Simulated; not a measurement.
`[SiH3]C1([SiH3])[SiH2]S1` → `[SiH3]C1[SiH2]S1` + `[SiH2]`  (silylene formation by 1,1-elimination)

Gas-phase electronic energies from the program, PBE0-D4/def2-TZVP geometries. CCSD(T)/CBS is the MP2 limit (def2-TZVPP, def2-QZVPP) plus CCSD(T) − MP2 in def2-TZVPP, frozen cores. This one scheme is used for every species. DFT in def2-TZVPP. B3LYP here is the variant with VWN-RPA as its local correlation; programs differ in this.

```csv
level,ΔE (kJ/mol),difference from CCSD(T)/CBS
PBE-D4,256.9,0.2
r2SCAN-D4,271.8,15.1
PBE0-D4,265.3,8.6
B3LYP-D4,249.0,-7.7
ωB97X-V,261.5,4.8
ωB97M-V,249.1,-7.6
B2PLYP,244.5,-12.2
PBE,242.7,-14.0
r2SCAN,268.2,11.5
PBE0,252.7,-4.0
B3LYP,225.9,-30.8
HF/def2-TZVPP,223.9,-32.8
MP2/def2-TZVPP,273.7,17.0
SCS-MP2/def2-TZVPP,258.1,1.4
CCSD/def2-TZVPP,241.3,-15.4
CCSD(T)/def2-TZVPP,248.6,-8.1
HF/def2-QZVPP,224.8,-31.9
MP2/def2-QZVPP,278.7,22.0
SCS-MP2/def2-QZVPP,263.1,6.4
HF/CBS(def2),224.9,-31.8
MP2/CBS(def2),281.9,25.2
CCSD/CBS(def2),249.5,-7.2
CCSD(T)/CBS,256.7,0
```

Largest T1 diagnostic among the species: 0.014.

The D4 term adds +23.1 kJ/mol with B3LYP and +12.6 kJ/mol with PBE0; it sums over pairs of atoms, weighted by their polarisabilities, and B3LYP, whose exchange is more repulsive, gets the larger term. From PBE to PBE0 (25 % exact exchange), in def2-TZVPP and without D4, ΔE moves by +10.1 kJ/mol. In def2-TZVPP, CCSD(T) changes the Hartree–Fock value by +24.7 kJ/mol (the triples alone add +7.3 kJ/mol) and MP2 changes it by +49.8 kJ/mol.

CCSD(T)/CBS has its own doubt, a few kJ/mol and more with outer-core shells, so smaller differences from it don't rank the levels.

Wall times of runs on species here (3 to 13 atoms): CCSD(T)/def2-QZVPP single point, 2.1 s on 2 threads; B3LYP-D4/def2-TZVPP single point (3 runs), 0.3 to 9.5 s each on 2 to 4 threads; wB97M-V/def2-TZVPP single point (3 runs), 0.85 to 21 s each on 2 to 4 threads; CCSD(T)/def2-TZVPP single point (3 runs), 0.35 s to 11 min each on 2 to 4 threads. They ran on Arm Neoverse V1 or Arm Neoverse V2 (where recorded). Some hosts were shared with other jobs. The program was a development build.
